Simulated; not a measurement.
One start relaxed at several levels (unnamed code in def2-TZVP; correlated levels with the program's default frozen cores; the program runs unrestricted): KF, multiplicity 3.

```xyz
2

K     -0.5416    -0.4334    -0.7254
F      0.5416     0.4334     0.7254
```
Charge 0, spin multiplicity 3.

MP2 started from a stationary point reached with r2SCANh/def2-TZVP; CCSD(T) started from a stationary point reached with r2SCANh/def2-TZVP. Bonds are judged by distance (1.2 times the sum of covalent radii, 1.32 for bridging hydrogen, 1.5 where pieces are held stiffly; atoms across a flat four-ring of two O, N, S or halogen bridges, and doubly bridged s-block atoms, are not joined).

The multiplicity alone is fixed; the levels may sit in different spatial states.

| level | first stationary point | lowering from it (kcal/mol) | final structure | point group | lowest mode (cm⁻¹) | rough cost (core-s, shared machine) |
|---|---|---|---|---|---|---|
| r2SCANh | shallow minimum of a very loose contact (lowest mode 18 cm⁻¹) | 0.0 | separated K + F (closest contact K···F 4.7 Å) | C∞v | 18 | 100 |
| CAM-B3LYP | shallow minimum of a very loose contact (lowest mode 14 cm⁻¹) | 0.0 | separated K + F (closest contact K···F 4.5 Å) | C∞v | 14 | 50 |
| MP2 | shallow minimum of a very loose contact (lowest mode 7 cm⁻¹) | 0.0 | separated K + F (closest contact K···F 5.7 Å) | C∞v | 7 | 30 (from a pre-relaxed start) |
| CCSD(T) | shallow minimum of a very loose contact (lowest mode 6 cm⁻¹) | 0.0 | separated K + F (closest contact K···F 5.7 Å) | C∞v | 6 | 1000 (from a pre-relaxed start) |

Which piece holds the spin is not read from the run. Distances between the pieces and their soft modes are only loosely converged.
r2SCANh: At this level the state lies 111.3 kcal/mol above the end found at multiplicity 1.
r2SCANh, CAM-B3LYP: At the end point <S²> = 2.00.
CAM-B3LYP: At this level the state lies 114.7 kcal/mol above the end found at multiplicity 1.
MP2: At this level the state lies 114.6 kcal/mol above the end found at multiplicity 1.
MP2, CCSD(T): At the end point <S²> of the reference = 2.00.
MP2, CCSD(T): Frozen core orbitals: 6, fewer than the noble-gas cores hold.
CCSD(T): At this level the state lies 107.2 kcal/mol above the end found at multiplicity 1.
